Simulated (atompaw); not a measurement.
**PBEsol PAW (atompaw) dataset for Bi (Z = 83), scalar-relativistic all-electron reference.**

```
Element                 : Bi (Z = 83)
Generator               : atompaw 4.2.0.5
Type                    : PAW
Functional              : PBEsol
Relativity              : scalar-relativistic
Frozen core             : [Xe] 4f14 5d10
Valence charge          : 5
Reference configuration : 6s2 6p3
Partial waves           : 6s (bound): rc 1.70 bohr; 6s channel at 0.15 Ry: rc 1.70 bohr; 6p (bound): rc 2.65 bohr; 6p channel at 0.4 Ry: rc 2.30 bohr; 6d channel at -0.1 Ry: rc 2.65 bohr
Local potential         : troulliermartins scheme with l = 3 at -0.5 Ry, radius 2.50 bohr
Core correction         : smooth core density matched at 2.10 bohr
Augmentation charge     : besselshape compensation charge, radius 2.00 bohr; PAW radius 2.65 bohr; waves and projectors: custom polynom2 7 10 vanderbiltortho
```

All-electron outer shells of the reference configuration (PBEsol, scalar-relativistic, ld1.x):

```csv
shell,level (eV),outermost node (bohr),outermost maximum (bohr)
5p,-95.82,0.48,0.86
5d,-27.06,0.51,1.03
6s,-14.53,0.98,1.86
6p,-4.60,1.14,2.44
```

Problem. Does this generation succeed?

Solution. No. atompaw 4.2.0.5 stopped with "atompaw: The overlap operator has at least one negative eigenvalue!": the overlap operator built from these waves and projectors is not positive definite.

The atompaw run behind this lasted 10 s of wall time on one thread (processor not recorded).
